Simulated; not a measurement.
Charge is removed step by step from the 7s1/2 level of neutral seaborgium, starting from [Rn] 5f14 6d4 7s2. Calculated with a radial shooting solver on a logarithmic mesh with Libxc functionals: Dirac Kohn-Sham, BLYP, spin-unpolarised, spherical densities, point nucleus; open shells are shared between the two j in proportion to 2j + 1.

removed (e)  E - E(0) (eV)  eigenvalue (eV)  E minus straight line (eV)
0                    0.000           -6.800                       0.000
0.25                 1.901           -8.416                      -0.631
0.5                  4.213          -10.091                      -0.850
0.75                 6.951          -11.819                      -0.644
1                   10.126          -13.594                       0.000

Removing the whole electron costs 10.126 eV by Delta-SCF, against 6.800 eV from minus the eigenvalue at the starting occupation. Slater's transition state (half an electron removed) gives 10.091 eV. Integrating minus the eigenvalue over the occupation (Janak's theorem) gives 10.126 eV. The mean slope of the eigenvalue, de/dn, is 6.79 eV per electron.

Cost: 5 timed runs behind this took 0.3 to 0.32 s of wall time each (median 0.3 s), on one thread (processor not recorded).
